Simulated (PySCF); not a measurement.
A side-by-side comparison of computed properties.

First species: C5H18Si3.
Structure used (GFN2-xTB), in Å, numbered top down from 1:
```
atom  x, y, z in Å
C1     4.556   -0.638    0.022
C2     3.121   -0.931    0.440
C3     2.149    0.139   -0.055
C4     0.708   -0.162    0.342
Si5   -0.534    1.163   -0.229
Si6   -2.686    0.468    0.324
C7    -3.919    1.831   -0.191
Si8   -3.383   -1.552   -0.596
H9     4.881    0.321    0.421
H10    5.228   -1.409    0.391
H11    4.637   -0.600   -1.063
H12    3.065   -0.988    1.530
H13    2.818   -1.902    0.042
H14    2.445    1.108    0.353
H15    2.217    0.209   -1.143
H16    0.422   -1.131   -0.072
H17    0.656   -0.269    1.428
H18   -0.104    2.444    0.357
H19   -0.354    1.333   -1.681
H20   -2.822    0.386    1.798
H21   -3.915    1.977   -1.268
H22   -3.672    2.785    0.267
H23   -4.935    1.583    0.101
H24   -2.471   -2.645   -0.243
H25   -3.411   -1.505   -2.062
H26   -4.719   -1.992   -0.184
```

Second species: C5H18Si3.
Structure used (GFN2-xTB), in Å, numbered top down from 1:
```
atom  x, y, z in Å
C1    -2.7134   -0.2348    1.5829
C2    -2.7787   -0.1437    0.0606
C3    -2.8778    1.3168   -0.3724
Si4   -1.3004   -1.0291   -0.7728
C5     0.3513   -0.3471   -0.1374
Si6    1.8669   -0.9174   -1.1262
C7     3.4593   -0.5804   -0.1408
Si8    3.6918    1.1906    0.4992
H9    -1.8277    0.2733    1.9594
H10   -3.5871    0.2327    2.0368
H11   -2.6758   -1.2725    1.9077
H12   -3.6975   -0.6452   -0.2620
H13   -3.7601    1.7897    0.0592
H14   -2.9442    1.3960   -1.4554
H15   -2.0042    1.8756   -0.0424
H16   -1.3894   -2.4658   -0.4734
H17   -1.4114   -0.8355   -2.2247
H18    0.4745   -0.6365    0.9065
H19    0.3252    0.7428   -0.1462
H20    1.7730   -2.3580   -1.4049
H21    1.9174   -0.1960   -2.4050
H22    3.4996   -1.2635    0.7084
H23    4.3105   -0.8395   -0.7702
H24    3.6464    2.1408   -0.6139
H25    4.9896    1.3065    1.1745
H26    2.6411    1.5228    1.4659
```

Levels: PBE0/pcSseg-1 for dipole moment, HOMO energy, LUMO energy and HOMO–LUMO gap; GFN2-xTB for rotational constant A and rotational constant C. Geometries: GFN2-xTB. All species are isolated and taken at one optimised geometry, non-relativistic unless stated. Electronic properties by PySCF.

The conformers computed, where there is a choice (atom-mapped SMILES and torsion angles):
- `[CH3:1][CH2:2][CH2:3][CH2:4][SiH2:5][Si@@H:6]([CH3:7])[SiH3:8]`: C1–C2–C3–C4 179°, C2–C3–C4–Si5 179°, C3–C4–Si5–Si6 176°, C4–Si5–Si6–C7 178°
- `[CH3:1][CH:2]([CH3:3])[SiH2:4][CH2:5][SiH2:6][CH2:7][SiH3:8]`: C1–C2–Si4–C5 -56°, C2–Si4–C5–Si6 -169°, Si4–C5–Si6–C7 -164°, C5–Si6–C7–Si8 -53°

Question: Which has the higher dipole moment?

Answer: The second: 0.69 D against 0.38 D, a difference of 0.31 D.

Question: Which has the higher HOMO energy?

Answer: The first: -7.73 eV against -7.80 eV, a difference of 0.07 eV.

Question: Which of the two has the higher rotational constant A, and by how much?

Answer: The first: 2.096 GHz against 1.885 GHz, a difference of 0.211 GHz.

Question: Which has the higher LUMO energy?

Answer: The second: 0.63 eV against -0.41 eV, a difference of 1.04 eV.

Question: Which of the two has the higher HOMO–LUMO gap, and by how much?

Answer: The second: 8.43 eV against 7.32 eV, a difference of 1.11 eV.

Question: Which has the higher rotational constant C?

Answer: The second: 0.395 GHz against 0.338 GHz, a difference of 0.057 GHz.

On the first: The dipole equals about 1.3 × 10⁻³⁰ C·m (1 D = 3.33564 × 10⁻³⁰ C·m). A dipole of 0.38 D is allowed in C1, and pure rotational transitions are dipole-allowed.

On the second: The dipole matches unit charges of opposite sign 0.14 Å apart (1 e·Å = 4.8032 D).

Cost: of two timed runs behind this (PBE0/pcSseg-1 NMR shielding; inputs of 26 atoms), the shorter took 55 s of wall time and the longer 68 s, on one thread of Arm Neoverse V1 or Intel Xeon 6975P-C. The hosts were shared with other jobs, which can slow a run.
